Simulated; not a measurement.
Bh92+, 15 electrons, occupied as [Ne] 3s2 3p3 (the NIST ground configuration). Method: Dirac Kohn-Sham, BLYP, spin-unpolarised, spherical densities, finite nucleus; open shells fill j = l - 1/2 first; Fermi nuclear charge, rms radius 5.97 fm (estimated from 0.836 A^(1/3) + 0.57 fm); computed with a radial shooting solver on a logarithmic mesh with Libxc functionals.

Unscreened Slater integrals over Kohn-Sham orbitals (eV). Large and small components are both included. Empty in this configuration: 3d3/2.

F0(3p3/2,3p3/2): 205.19
F2(3p3/2,3p3/2): 100.22
F0(3p3/2,3p1/2): 221.37
G2(3p3/2,3p1/2): 94.261
F0(3p3/2,3s1/2): 213.57
G1(3p3/2,3s1/2): 133.43
F0(3p3/2,2p3/2): 272.05
F2(3p3/2,2p3/2): 73.779
G0(3p3/2,2p3/2): 30.501
G2(3p3/2,2p3/2): 33.163
F0(3p3/2,3d3/2): 219.14
F2(3p3/2,3d3/2): 100.50
G1(3p3/2,3d3/2): 97.478
G3(3p3/2,3d3/2): 66.581
F0(3p1/2,3p1/2): 244.66
F0(3p1/2,3s1/2): 233.05
G1(3p1/2,3s1/2): 137.26
F0(3p1/2,2p3/2): 312.60
G2(3p1/2,2p3/2): 37.208
F0(3p1/2,3d3/2): 241.04
G1(3p1/2,3d3/2): 133.86
F0(3s1/2,3s1/2): 224.18
F0(3s1/2,2p3/2): 288.99
G1(3s1/2,2p3/2): 31.440
F0(3s1/2,3d3/2): 230.62
G2(3s1/2,3d3/2): 92.362
F0(2p3/2,2p3/2): 534.19
F2(2p3/2,2p3/2): 252.77
F0(2p3/2,3d3/2): 306.20
F2(2p3/2,3d3/2): 104.36
G1(2p3/2,3d3/2): 92.320
G3(2p3/2,3d3/2): 53.259
F0(3d3/2,3d3/2): 244.02
F2(3d3/2,3d3/2): 124.66

Timing: the run behind this needed 0.06 s (wall time) on one thread (processor not recorded).
